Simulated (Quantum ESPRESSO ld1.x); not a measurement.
The numbers below are computed, except where a source is named.
Co III, configuration [Ne] 3s1.5 3p6 3d7 4f0.5 (fractional occupations, a model configuration).

Code: ld1.x of Quantum ESPRESSO 7.5. Model: scalar-relativistic Kohn-Sham, LDA (Slater exchange, Perdew-Wang correlation), spin-polarised, spherical densities, point nucleus; open shells are filled with parallel spins first.

Energy parts (hartree):
part                      energy
total                 -1387.7252
kinetic                1405.0463
electron-nucleus      -3303.4886
Hartree                 566.9659
exchange-correlation    -56.2488

Orbitals (lengths in bohr, moments of r in powers of bohr; <r^-3> diverges for s and p1/2; r(max) is where P^2 peaks; r(90%) holds 90 % of the orbital's charge):
| orbital | occ. | eigenvalue (hartree) | r(90%) | <r^4> | r(max) | <r^-3> |
|---|---|---|---|---|---|---|
| 1s up | 1 | -279.508 | 0.101 | 0.00004664 | 0.03684 | - |
| 1s down | 1 | -279.494 | 0.101 | 0.00004663 | 0.03684 | - |
| 2s up | 1 | -33.9989 | 0.397 | 0.01045 | 0.2135 | - |
| 2s down | 1 | -33.9224 | 0.396 | 0.01039 | 0.2134 | - |
| 2p up | 3 | -29.3067 | 0.369 | 0.007896 | 0.1720 | 548.3 |
| 2p down | 3 | -29.2454 | 0.368 | 0.007839 | 0.1718 | 549.6 |
| 3s up | 1 | -4.79207 | 1.15 | 0.7607 | 0.6680 | - |
| 3s down | 0.5 | -4.63800 | 1.16 | 0.7799 | 0.6691 | - |
| 3p up | 3 | -3.44977 | 1.24 | 1.031 | 0.6760 | 70.88 |
| 3p down | 3 | -3.30092 | 1.26 | 1.074 | 0.6778 | 69.74 |
| 3d up | 5 | -1.31652 | 1.63 | 3.219 | 0.6542 | 6.582 |
| 3d down | 2 | -1.18273 | 1.70 | 3.912 | 0.6617 | 6.294 |
| 4s up | 0 | -0.91941 | 3.35 | 53.47 | 1.987 | - |
| 4s down | 0 | -0.87957 | 3.41 | 57.75 | 2.025 | - |
| 4p up | 0 | -0.66147 | 4.04 | 111.5 | 2.312 | 6.546 |
| 4p down | 0 | -0.63032 | 4.12 | 120.7 | 2.368 | 6.160 |
| 4f up | 0.5 | -0.20478 | 9.35 | 3199 | 5.912 | 0.008409 |
| 4f down | 0 | -0.19010 | 9.75 | 3753 | 6.072 | 0.007709 |

The highest occupied level is 4f up at -5.572 eV. The configuration is held as typed, so some empty levels lie below it. The density falls to 0.001 e/bohr^3 at r = 2.92 bohr.

Run on one thread of a shared host, so times are rough (Intel(R) Xeon(R) Processor @ 2.60GHz): 0.54 s of CPU time, 1.6 s wall, 28 iterations on 1989 mesh points.
